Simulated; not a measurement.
Input:

Input:
```yaml
crystal:
  periodic: [false, false, false]
  atoms:
    - {symbol: N, position_ang: [-1.10139600, 0.28069552, 0.24706094]}
    - {symbol: C, position_ang: [0.04274511, -0.02393513, -0.00078960]}
    - {symbol: O, position_ang: [1.14816135, -0.19903996, -0.32068421]}
    - {symbol: H, position_ang: [-1.73198952, -0.22893827, 0.84078472]}
basis:
  gaussian:
    orbitals: cc-pVTZ
magnetization: {spin_polarized: false}
correlation: {method: ccsd_t, electrons: outside_noble_gas}
```

Q: What final total energy does it print?

A: -168.43244 Eh (CCSD(T)/cc-pVTZ). The basis has 104 functions.
